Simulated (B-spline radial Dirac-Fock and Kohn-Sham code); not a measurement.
**Binding energies of Ag³⁺**

System: the Ag³⁺ ion, configuration [Kr] 4d8, inside a Watson sphere of charge -3 and radius 2.2 Å (a model of the Madelung potential; inside it an electron's potential energy is raised by 19.6 eV); nuclear rms radius 4.5454 fm (A = 107).

Input file task.json (cfg lists n, l and occupation; rrms is the nuclear radius in fm):

```json
{"items": [{
  "Z": 47,
  "q": 3,
  "cfg": [[1, 0, 2], [2, 0, 2], [2, 1, 6], [3, 0, 2], [3, 1, 6], [3, 2, 10], [4, 0, 2], [4, 1, 6], [4, 2, 8]],
  "A": 107,
  "rrms": 4.5454,
  "watson": [-3, 2.2],
  "do": ["binding"]
}]}
```

Launch: `python xray_run.py task.json out`

Method: relaxed Dirac-Fock hole states (ΔSCF) with Breit and QED corrections and a finite nucleus. Computed with a radial atomic solver. The model has no electron correlation. Energies are counted from the vacuum level. Subshells whose hole state is unreliable or did not converge are left out.

All terms are in eV, carry their sign (relaxation lowers the binding energy) and add up to the binding energy; ⟨r⟩ is the mean radius of the orbital in the initial state.

| subshell | −ε (Koopmans) | relaxation | Breit | self-energy | vacuum polarisation | binding energy | ⟨r⟩ (bohr) |
| --- | --- | --- | --- | --- | --- | --- | --- |
| K | 25685.0 | -61.49 | -52.13 | -30.08 | 3.79 | 25545.1 | 0.031 |
| L1 | 3884.5 | -31.97 | -4.66 | -3.60 | 0.42 | 3844.6 | 0.134 |
| L2 | 3599.8 | -35.19 | -7.93 | 0.28 | -0.02 | 3556.9 | 0.114 |
| L3 | 3423.6 | -34.19 | -5.23 | -0.05 | -0.02 | 3384.0 | 0.119 |
| M1 | 765.7 | -12.41 | -0.62 | -0.70 | 0.08 | 752.0 | 0.366 |
| M2 | 651.2 | -12.79 | -1.14 | 0.05 | 0.00 | 637.3 | 0.359 |
| M3 | 619.1 | -12.39 | -0.66 | -0.01 | -0.01 | 606.0 | 0.369 |
| N1 | 135.5 | -2.96 | -0.09 | -0.13 | 0.01 | 132.3 | 0.912 |
| N2 | 96.86 | -2.62 | -0.16 | 0.01 | 0.00 | 94.08 | 0.973 |
| N3 | 91.39 | -2.45 | -0.08 | 0.00 | 0.00 | 88.86 | 1.000 |
| N4,5 | 31.96 | -1.58 | 0.01 | 0.01 | 0.00 | 30.39 | 1.248 |

For the deepest level, K (1s), the Breit terms make up -0.204 % of the binding energy, QED -0.103 % and orbital relaxation -0.241 %.
